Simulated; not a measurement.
Nudged elastic band run: BrCl2GaH2

Input file:

```yaml
crystal:
  periodic: [false, false, false]
  atoms:
    - { symbol: Ga, position_ang: [0.002249, 0.258571, -0.021066] }
    - { symbol: H, position_ang: [-0.002396, 0.802575, 1.434969] }
    - { symbol: Cl, position_ang: [1.823161, 0.138722, -1.181189] }
    - { symbol: Cl, position_ang: [-1.826942, 0.051284, -1.155543] }
    - { symbol: Br, position_ang: [0.074381, -2.615311, 1.05269] }
    - { symbol: H, position_ang: [0.085748, -2.179542, 2.416138] }
basis:
  gaussian: { orbitals: def2-SVP }
hamiltonian:
  xc: b3lyp
neb:
  order_check: false
  images: 9
  f_tol: 0.05
  max_iterations: 32
  final_atoms:
    - { symbol: Ga, position_ang: [0.02373491, -0.83176637, -0.50899165] }
    - { symbol: H, position_ang: [0.02102071, 0.32946357, 2.2494971] }
    - { symbol: Cl, position_ang: [1.83993962, 0.23731927, -0.8917266] }
    - { symbol: Cl, position_ang: [-1.84578373, 0.15154026, -0.86404144] }
    - { symbol: Br, position_ang: [0.07950635, -3.01634707, 0.14657023] }
    - { symbol: H, position_ang: [0.03778314, -0.41391067, 2.41469135] }
  initial_path:
    images:
      - { positions_ang: [[0.002249, 0.258571, -0.021066], [-0.002396, 0.802575, 1.434969], [1.823161, 0.138722, -1.181189], [-1.826942, 0.051284, -1.155543], [0.074381, -2.615311, 1.05269], [0.085748, -2.179542, 2.416138]] }
      - { positions_ang: [[0.00116823, 0.20806846, -0.01509848], [-0.00144923, 0.63765043, 1.5336868], [1.84521334, 0.11675962, -1.16826303], [-1.85078169, 0.04422659, -1.14556409], [0.08379956, -2.60915444, 1.00780873], [0.07825079, -1.94125165, 2.33342907]] }
      - { positions_ang: [[8.747e-05, 0.15756591, -0.00913096], [-0.00050246, 0.47272585, 1.63240461], [1.86726568, 0.09479725, -1.15533706], [-1.87462139, 0.03716917, -1.13558518], [0.09321812, -2.60299789, 0.96292745], [0.07075358, -1.7029613, 2.25072014]] }
      - { positions_ang: [[-0.0009933, 0.10706337, -0.00316344], [0.0004443, 0.30780128, 1.73112241], [1.88931802, 0.07283487, -1.14241109], [-1.89846108, 0.03011176, -1.12560627], [0.10263669, -2.59684133, 0.91804618], [0.06325637, -1.46467095, 2.16801121]] }
      - { positions_ang: [[-0.00207406, 0.05656082, 0.00280408], [0.00139107, 0.14287671, 1.82984021], [1.91137036, 0.05087249, -1.12948512], [-1.92230077, 0.02305435, -1.11562736], [0.11205525, -2.59068478, 0.87316491], [0.05575915, -1.2263806, 2.08530228]] }
      - { positions_ang: [[-0.00315483, 0.00605828, 0.0087716], [0.00233784, -0.02204786, 1.92855802], [1.9334227, 0.02891012, -1.11655915], [-1.94614047, 0.01599694, -1.10564846], [0.12147381, -2.58452822, 0.82828364], [0.04826194, -0.98809025, 2.00259335]] }
      - { positions_ang: [[0.00222312, -0.16150665, -0.09478105], [0.00607441, 0.04825442, 1.99274583], [1.91472608, 0.07059195, -1.07159264], [-1.92606912, 0.0431056, -1.05732705], [0.11308032, -2.67089199, 0.69194096], [0.04616618, -0.87325433, 2.08501295]] }
      - { positions_ang: [[0.00760107, -0.32907158, -0.1983337], [0.00981099, 0.11855671, 2.05693365], [1.89602947, 0.11227378, -1.02662613], [-1.90599777, 0.07021427, -1.00900565], [0.10468683, -2.75725576, 0.55559828], [0.04407042, -0.75841842, 2.16743255]] }
      - { positions_ang: [[0.01297902, -0.49663651, -0.30188635], [0.01354756, 0.188859, 2.12112147], [1.87733285, 0.15395561, -0.98165962], [-1.88592643, 0.09732293, -0.96068424], [0.09629333, -2.84361953, 0.4192556], [0.04197466, -0.6435825, 2.24985215]] }
      - { positions_ang: [[0.01835696, -0.66420144, -0.405439], [0.01728413, 0.25916129, 2.18530928], [1.85863624, 0.19563744, -0.93669311], [-1.86585508, 0.1244316, -0.91236284], [0.08789984, -2.9299833, 0.28291291], [0.0398789, -0.52874659, 2.33227175]] }
      - { positions_ang: [[0.02373491, -0.83176637, -0.50899165], [0.02102071, 0.32946357, 2.2494971], [1.83993962, 0.23731927, -0.8917266], [-1.84578373, 0.15154026, -0.86404144], [0.07950635, -3.01634707, 0.14657023], [0.03778314, -0.41391067, 2.41469135]] }
```

Run as:

```bash
$ dft run input.yaml --threads 2 --pin off --max-ram 3072MiB --backend cpu --events-out ev --progress --plain --runs-dir out
```

Output, in part (warnings, iteration lines, the closing report on the highest movable image, with atoms numbered from 0):

```
NEB end point (image 0): max|allowed force component| = 1.845e-2 eV/Å (the criterion of neb.relax_end_points is 1.000e-2)
NEB end point (image 10): max|allowed force component| = 1.319e-2 eV/Å (the criterion of neb.relax_end_points is 1.000e-2)
NEB iter   1: max|band force component| = 2.831e0 eV/Å  barrier→ = 1.4334 eV  barrier← = 2.1761 eV  Δτ_max = 0.2000 Å  (282 SCF iters)
NEB iter   2: max|band force component| = 1.106e0 eV/Å  barrier→ = 0.7508 eV  barrier← = 1.4935 eV  Δτ_max = 0.1825 Å  (265 SCF iters)
NEB iter   3: max|band force component| = 8.064e-1 eV/Å  barrier→ = 0.6604 eV  barrier← = 1.4031 eV  Δτ_max = 0.0907 Å  (259 SCF iters)
NEB iter   4: max|band force component| = 5.071e-1 eV/Å  barrier→ = 0.6269 eV  barrier← = 1.3696 eV  CI = image 5  Δτ_max = 0.0490 Å  (264 SCF iters)
NEB iter   5: max|band force component| = 2.127e-1 eV/Å  barrier→ = 0.6525 eV  barrier← = 1.3951 eV  CI = image 5  Δτ_max = 0.0258 Å  (258 SCF iters)
NEB iter   6: max|band force component| = 1.222e-1 eV/Å  barrier→ = 0.6523 eV  barrier← = 1.3950 eV  CI = image 5  Δτ_max = 0.0054 Å  (242 SCF iters)
NEB iter   7: max|band force component| = 1.608e-2 eV/Å  barrier→ = 0.6522 eV  barrier← = 1.3949 eV  CI = image 5  Δτ_max = 0.0000 Å  (469 SCF iters)
Total energy: -147484.48682255 eV, -5419.9549221532 hartree
Atom 0 at     0.014904    -0.228876    -0.007824 Å, force     0.000448    -0.002476    -0.013917 eV/Å
Atom 1 at     0.021984     0.055186     1.655844 Å, force    -0.001033     0.002981     0.008072 eV/Å
Atom 2 at     1.883202     0.200305    -0.974989 Å, force    -0.003485    -0.000670     0.003528 eV/Å
Atom 3 at    -1.884701     0.119563    -0.946021 Å, force     0.003618    -0.000541     0.003801 eV/Å
Atom 4 at     0.074491    -2.615461     1.076764 Å, force    -0.000496     0.001251    -0.000081 eV/Å
Atom 5 at     0.046322    -1.074418     1.742224 Å, force     0.000948    -0.000544    -0.001403 eV/Å
Dipole moment:     0.002395     0.004882     0.336856 e Å
```

It converged. A vibrational analysis at the climbing image gives one clearly imaginary mode, 987i cm⁻¹: a first-order saddle point. The orbitals stay closed-shell, which can raise the energy where a bond breaks towards radicals; this wasn't checked here.

Final band (atoms are numbered from 1 in the order of the input):

```tsv
image	path coordinate (Å)	energy (kJ/mol)	Ga1–H2 (Å)	Br5–H6 (Å)	Ga1–Br5 (Å)
0	0.00	0.0	1.55	1.43	3.07
1	0.34	1.9	1.56	1.43	3.05
2	0.68	7.8	1.56	1.43	3.07
3	1.02	17.9	1.56	1.44	3.02
4	1.36	38.9	1.59	1.49	2.82
5	1.70	62.9	1.69	1.68	2.62
6	2.07	16.7	1.88	2.01	2.46
7	2.44	-40.3	2.14	2.35	2.34
8	2.81	-64.3	2.41	2.73	2.30
9	3.17	-70.8	2.68	3.12	2.29
10	3.54	-71.7	2.99	3.45	2.28
```

The run took 5.1 min on 2 threads of Arm Neoverse V1, with other jobs on the host, peak memory 0.31 GiB.
